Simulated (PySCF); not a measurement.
Bonds: W1-S2 2.117 Å, W1-S3 2.115 Å, W1-F4 1.851 Å, W1-F5 1.851 Å.

Geometry: PBE0-D3(BJ)/def2-SVP; GIAO absolute shieldings from PySCF 2.14.0 with density-fitted response routines, gas phase, scalar relativity only through the core potential, averaged over equivalent atoms.

At wB97X-D/pcSseg-1 (def2-TZVP on W) (122 basis functions, 18 s wall time on 1 thread of an x86-64 server CPU, shared host):
| atoms | σ (ppm) |
| --- | --- |
| S2/S3 | -641.3 |
| F4/F5 | 113.7 |

Task: What do these become at PBE0/pcSseg-1 (def2-TZVP on W)?

Result: 
| atoms | σ at PBE0/pcSseg-1 (def2-TZVP on W) | change |
| --- | --- | --- |
| S2/S3 | -586.6 | +54.7 |
| F4/F5 | 90.9 | -22.8 |

The largest change is at S2/S3 (sulfur bonded to W). Cost: 122 basis functions, 14 s wall time on 1 thread of an x86-64 server CPU, shared host.

W is described by an effective core potential, so it has no shielding of its own here; spin–orbit effects on the atoms bonded to it, which can be large, are absent, and the values of these neighbours are rough.
